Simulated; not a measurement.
Species: Fr61+. Configuration: [Ar] 3d8 (the NIST ground configuration).

All-electron calculation, scalar-relativistic Kohn-Sham, BLYP, spin-polarised, spherical densities, finite nucleus; open shells are filled with parallel spins first (spin-orbit coupling, left out, can overturn this in heavy ions); Fermi nuclear charge, rms radius 5.6951 fm. Program: a radial shooting solver on a logarithmic mesh with Libxc functionals.

Energy parts (hartree):
part                       energy
total                 -20846.1351
kinetic                24412.2762
electron-nucleus      -48001.3670
Hartree                 3021.2050
exchange-correlation    -278.2492

Orbitals (lengths in bohr, moments of r in powers of bohr):
orbital  occ.  eigenvalue (hartree)      <r^2>       <r^4>
1s up       1             -3870.613  0.0003055   2.622e-07
1s down     1             -3870.608  0.0003055   2.622e-07
2s up       1             -825.3063   0.004568  0.00003629
2s down     1             -824.9344   0.004566  0.00003625
2p up       3             -720.5868   0.003967  0.00003120
2p down     3             -720.2750   0.003964  0.00003115
3s up       1             -301.5944    0.02779    0.001146
3s down     1             -301.1470    0.02782    0.001149
3p up       3             -271.6343    0.02869    0.001263
3p down     3             -271.1947    0.02873    0.001266
3d up       5             -245.5738    0.02321   0.0009074
3d down     3             -245.0288    0.02325   0.0009115

The highest occupied level is 3d down at -6667.6 eV. The spin density at the nucleus is -86.3 e/bohr^3 (1s -12.8, 2s -207.7, 3s 134.2). For comparison, the ionisation energy in NIST's Atomic Spectra Database is 6678 eV (theoretical). In exact Kohn-Sham theory the highest level is minus the ionisation energy, but local and semilocal functionals leave it too shallow, through self-interaction and a potential that decays too fast; potentials with the right tail come closer. Summed over all electrons, <r^2> = 0.4472 bohr^2, which gives a Langevin (diamagnetic) susceptibility term of -0.354 x 10^-6 cm^3/mol. The electron density at the nucleus is 4.431e+06 e/bohr^3 (large components only). Spin moment in Bohr magnetons: 2.

Cost: the calculation behind this took 0.14 s (wall time) on one thread (processor not recorded).
